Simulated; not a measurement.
The gradient vanishes at this geometry of AlH4 (point group D4h).

```xyz
5

Al     0.0000     0.0000     0.0000
H      1.6374     0.0000     0.0000
H      0.0000     1.6374     0.0000
H     -1.6374     0.0000     0.0000
H      0.0000    -1.6374     0.0000
```
Charge 0, spin multiplicity 2.

Problem. Minimum or saddle, according to frozen-core MP2/def2-TZVP, unrestricted?

Solution. Saddle of order 3, 506i, 376i, 376i cm⁻¹. Modes (cm⁻¹): 506i, 376i, 376i, 606, 867, 1444, 1729, 1729, 1766. The lowest imaginary mode moves mainly H2, H3, H4, H5. Stepping along it and relaxing lowers the energy by 21.06 kJ/mol: the bonds are kept, in a shape that is four-coordinate with largest angles of 142° and 142° (that point against this one: sorted bond angles differing by up to 38°), and the point group is then D2d. That point has no imaginary mode, but its MP2 Hessian gives an unphysical degenerate pair at 7988 cm⁻¹, so it is not established as a minimum. Another start of this set ends 70.0 kJ/mol lower than the final point (AlH3 + H, closest contact Al···H 2.43 Å; C3v). At the final point <S²> of the reference = 0.81.
